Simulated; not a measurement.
Results of a calculation; reference values are marked as such.
Species: Md I. Configuration: [Rn] 5f13 7s2.

Level of theory: scalar-relativistic Kohn-Sham, PBEsol, spin-polarised, spherical densities, finite nucleus; open shells are filled with parallel spins first (spin-orbit coupling, left out, can overturn this in heavy ions); Fermi nuclear charge, rms radius 5.89 fm (estimated from 0.836 A^(1/3) + 0.57 fm); hard spherical wall at 6 bohr (a radial shooting solver on a logarithmic mesh with Libxc functionals).

Energy parts (eV):
total: -968729.50
kinetic: 1190078.38
electron-nucleus: -2499968.28
Hartree: 356205.20
exchange-correlation: -15044.81

Orbitals (lengths in bohr, moments of r in powers of bohr; r(max) is where P^2 peaks; r(90%) holds 90 % of the orbital's charge):
| orbital | occ. | eigenvalue (eV) | <r^2> | r(max) | <r^4> | r(90%) |
|---|---|---|---|---|---|---|
| 1s down | 1 | -146162.4 | 0.0001989 | 0.006778 | 1.172e-07 | 0.0221 |
| 1s up | 1 | -146162.4 | 0.0001989 | 0.006778 | 1.172e-07 | 0.0221 |
| 2s up | 1 | -28359.20 | 0.002932 | 0.04155 | 0.00001526 | 0.0778 |
| 2s down | 1 | -28359.19 | 0.002932 | 0.04155 | 0.00001526 | 0.0778 |
| 2p up | 3 | -22692.25 | 0.002775 | 0.03660 | 0.00001547 | 0.0779 |
| 2p down | 3 | -22692.24 | 0.002775 | 0.03660 | 0.00001547 | 0.0779 |
| 3s up | 1 | -7364.027 | 0.01884 | 0.1185 | 0.0005367 | 0.189 |
| 3s down | 1 | -7363.881 | 0.01884 | 0.1185 | 0.0005367 | 0.189 |
| 3p up | 3 | -5823.596 | 0.02106 | 0.1237 | 0.0006940 | 0.202 |
| 3p down | 3 | -5823.440 | 0.02106 | 0.1237 | 0.0006940 | 0.202 |
| 3d up | 5 | -4674.286 | 0.01770 | 0.1016 | 0.0005441 | 0.190 |
| 3d down | 5 | -4674.161 | 0.01770 | 0.1016 | 0.0005441 | 0.190 |
| 4s up | 1 | -1970.175 | 0.08524 | 0.2627 | 0.01036 | 0.393 |
| 4s down | 1 | -1970.077 | 0.08524 | 0.2627 | 0.01036 | 0.393 |
| 4p up | 3 | -1468.950 | 0.1024 | 0.2855 | 0.01519 | 0.433 |
| 4p down | 3 | -1468.865 | 0.1024 | 0.2855 | 0.01519 | 0.433 |
| 4d up | 5 | -1031.105 | 0.1106 | 0.2879 | 0.01861 | 0.457 |
| 4d down | 5 | -1031.010 | 0.1106 | 0.2879 | 0.01861 | 0.457 |
| 4f up | 7 | -591.0356 | 0.1041 | 0.2457 | 0.01867 | 0.459 |
| 4f down | 7 | -590.8916 | 0.1041 | 0.2457 | 0.01866 | 0.459 |
| 5s up | 1 | -452.1060 | 0.3456 | 0.5331 | 0.1665 | 0.783 |
| 5s down | 1 | -451.6759 | 0.3454 | 0.5330 | 0.1664 | 0.783 |
| 5p up | 3 | -290.6807 | 0.4484 | 0.5982 | 0.2857 | 0.897 |
| 5p down | 3 | -290.1448 | 0.4481 | 0.5980 | 0.2854 | 0.897 |
| 5d up | 5 | -140.0465 | 0.6043 | 0.6661 | 0.5490 | 1.06 |
| 5d down | 5 | -139.4402 | 0.6041 | 0.6659 | 0.5488 | 1.06 |
| 6s up | 1 | -60.2676 | 1.689 | 1.117 | 4.147 | 1.75 |
| 6s down | 1 | -59.7592 | 1.694 | 1.118 | 4.177 | 1.75 |
| 6p up | 3 | -23.8030 | 2.867 | 1.373 | 12.84 | 2.33 |
| 6p down | 3 | -23.4614 | 2.887 | 1.375 | 13.04 | 2.34 |
| 5f up | 7 | -3.9765 | 1.486 | 0.8044 | 5.362 | 1.76 |
| 5f down | 6 | -3.4158 | 1.511 | 0.8044 | 5.633 | 1.78 |
| 7s up | 1 | -2.0744 | 11.14 | 3.031 | 160.0 | 4.42 |
| 7s down | 1 | -2.0261 | 11.18 | 3.041 | 160.9 | 4.43 |
| 6d up | 0 | 1.8312 | 8.801 | 2.312 | 113.4 | 4.18 |
| 6d down | 0 | 1.9200 | 8.886 | 2.338 | 115.2 | 4.20 |
| 7p up | 0 | 3.9273 | 14.17 | 3.740 | 244.8 | 4.80 |
| 7p down | 0 | 3.9667 | 14.19 | 3.746 | 245.5 | 4.80 |
| 6f up | 0 | 12.8985 | 15.59 | 4.016 | 287.0 | 4.95 |
| 6f down | 0 | 12.9216 | 15.60 | 4.019 | 287.4 | 4.95 |

The highest occupied level is 7s down at -2.026 eV. Summed over all electrons, <r^2> = 75.55 bohr^2, which gives a Langevin (diamagnetic) susceptibility term of -59.8 x 10^-6 cm^3/mol. The spin density at the nucleus is -1.05 e/bohr^3 (1s 0.00, 2s -0.93, 3s -5.38, 4s 4.61, 5s -16.69, 6s 15.07, 7s 2.27). The pressure on the wall is 5.20 GPa. The density falls to 0.001 e/bohr^3 at r = 4.70 bohr.

The calculation behind this took 0.38 s of wall time on one thread (processor not recorded).
